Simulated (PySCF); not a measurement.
Ionisation energy of Ds⁹³⁺ by level of theory

Ds⁹³⁺ [Ne] 3s2 3p5 [3p1/2^2 3p3/2^3, M_J = 3/2] → Ds⁹⁴⁺ [Ne] 3s2 3p4 [3p1/2^2 3p3/2^2, M_J = 2], as a difference of total energies. Calculation: PySCF 2.14, in an even-tempered Gaussian basis (17 s from 44 bohr⁻², ratio 2.4; 15 p from 58 bohr⁻², ratio 2.4; 4 d from 200 bohr⁻², ratio 2.6; 4 f from 290 bohr⁻², ratio 2.6); the two-component X2C-1e Hamiltonian. Correlated levels: 1s2 frozen; the 44 highest virtual spinors dropped. "Screened" scales the spin-orbit matrix elements by Boettger's factors to mimic the two-electron term; Breit and QED terms are absent.

| method | ionisation energy (eV) |
| --- | --- |
| GHF (spin-free) | 15692.9 |
| GMP2 (spin-free) | 15694.4 |
| GHF (screened spin-orbit) | 15059.9 |
| GMP2 (screened spin-orbit) | 15061.4 |

Breit and QED terms and the two-electron picture change are absent.

The spin-free rows relax to the high-spin LS determinant and lack the spin-orbit shift.

The labels give the starting determinants; with spin-orbit coupling the two ends relaxed to ⟨J²⟩ = 3.75, ⟨L²⟩ = 2.32, ⟨S²⟩ = 1.07 and ⟨J²⟩ = 6.00, ⟨L²⟩ = 3.57, ⟨S²⟩ = 1.59.

For comparison: 15000 ± 400 eV (theoretical estimate listed by NIST; NIST Atomic Spectra Database, ionization energies).
